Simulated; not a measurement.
Relaxation of CH9BN2O (14 atoms, charge 0, multiplicity 1), to a largest force component of 0.03 eV/Å in at most 50 steps.

All numbers below come from an electronic-structure code, RKS r2SCAN-D4/6-31G*.

```xyz
14
Properties=species:S:1:pos:R:3:forces:R:3
B -0.077 0.614 -0.530 0.03 0.44 -0.21
H -0.282 -0.151 1.738 -0.35 -1.45 0.11
N 1.218 0.072 -0.769 -0.02 0.03 0.01
H 1.370 -0.884 -1.047 0.01 -0.02 0.00
H 2.014 0.488 -0.308 0.01 -0.01 0.00
N -1.269 -0.078 -0.906 0.01 0.01 0.00
H -1.223 -0.922 -1.459 0.00 0.00 -0.01
H -2.160 0.386 -0.988 0.00 0.00 0.00
O -0.097 1.869 0.087 -0.05 -0.12 -0.33
C -1.325 2.504 0.370 -0.02 0.02 -0.01
H -2.099 1.785 0.696 0.08 0.09 0.00
H -1.158 3.218 1.189 -0.02 -0.05 -0.11
H -1.701 3.062 -0.508 0.02 -0.10 0.11
H -0.120 0.528 1.855 0.31 1.16 0.46
```

Question: Where does it end, and by what steps?

Answer: It converged. The force dipped under the threshold on the way, but the program's further checks kept it going. After 26 steps the energy has fallen by 0.233 eV; H2 moved furthest, 1.88 Å.

```tsv
step	energy less start (eV)	largest force component (eV/Å)	accepted
0	0.0000	1.448	yes
1	-0.1222	0.274	yes
2	-0.1673	0.209	yes
3	-0.1881	0.113	yes
4	-0.2004	0.232	yes
5	-0.2107	0.207	yes
6	-0.2120	0.411	yes
7	-0.2214	0.081	yes
8	-0.2228	0.110	yes
9	-0.2216	0.372	no
10	-0.2241	0.054	yes
11	-0.2256	0.073	yes
12	-0.2264	0.133	yes
13	-0.2274	0.119	yes
14	-0.2286	0.066	yes
15	-0.2292	0.052	yes
16	-0.2300	0.088	yes
17	-0.2306	0.115	yes
18	-0.2310	0.095	yes
19	-0.2314	0.052	yes
20	-0.2318	0.046	yes
21	-0.2320	0.068	yes
22	-0.2322	0.033	yes
23	-0.2323	0.019	yes
24	-0.2324	0.013	yes
25	-0.2325	0.017	yes
26	-0.2325	0.022	yes
```

```xyz
14
Properties=species:S:1:pos:R:3
B -0.160 0.537 -0.718
H 0.434 0.624 3.297
N 1.105 -0.111 -0.811
H 1.252 -0.953 -1.345
H 1.783 0.021 -0.074
N -1.247 0.214 -1.587
H -1.125 -0.392 -2.385
H -2.082 0.776 -1.648
O -0.275 1.505 0.273
C -1.484 2.215 0.419
H -2.333 1.541 0.613
H -1.376 2.891 1.275
H -1.712 2.821 -0.473
H 0.312 0.803 2.585
```

Whether the end is a true minimum wasn't checked by a vibrational analysis.

Time of the run: 110 s on 2 threads of Arm Neoverse V1, on a shared host, peak memory 0.17 GiB.
